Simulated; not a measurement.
Geometry (Å), basis def2-TZVPD:
```xyz
2

Ga     0.00000     0.00000    -0.05278
H      0.00000     0.00000     1.63627
```

Output of a run of the program:

```
WARN dft: RAYON_NUM_THREADS=1 ignored (pool sized by the plan → 1); use --threads N
Functional definition: B2PLYP
integrals: 0.02 GiB planned
419 factors; integrals over basis functions are off by at most 1.4e-3 eV
mean field: 0.19 GiB planned
mean field evaluation 1: about -52379.0847 eV, gradient 7.6e0 eV
mean field evaluation 2: about -52379.0875 eV, gradient 7.6e0 eV
mean field evaluation 4: about -52379.3813 eV, gradient 1.1e0 eV
mean field evaluation 8: about -52379.3937 eV, gradient 3.4e-2 eV
mean field evaluation 16: about -52379.3937 eV, gradient 1.5e-5 eV
mean field -52379.39372336 eV, -1924.9072153053 hartree, gradient 2.0e-6 eV, S^2 2.013476; 0 other end points of the search recorded, 0 dependent functions left out
14 core orbitals not correlated
reference -52379.39382979 eV, -1924.9072192163 hartree; 3, 1 occupied and 46, 48 virtual orbitals, 419 factors
second order -1.46742604 eV of doubles, -0.00000000 eV of singles
Total energy: -52379.79003482 eV, -1924.9217794826 hartree
```

Problem. Write an input that produces this run.

Solution. S² near 2, with 3 and 1 correlated occupied orbitals in the two spins, marks a triplet. This is an excited state of GaH, whose ground state is a closed-shell singlet. The input is not unique; one that fits is 
Input:
```yaml
crystal:
  periodic: [false, false, false]
  atoms:
    - {symbol: Ga, position_ang: [-0.00000000, -0.00000000, -0.05278277]}
    - {symbol: H, position_ang: [0.00000000, 0.00000000, 1.63626580]}
basis:
  gaussian:
    orbitals: def2-TZVPD
hamiltonian:
  xc: {name: B2PLYP}
magnetization: {spin_polarized: true, initial_magnetization: 2}
correlation: {electrons: outside_noble_gas}
```
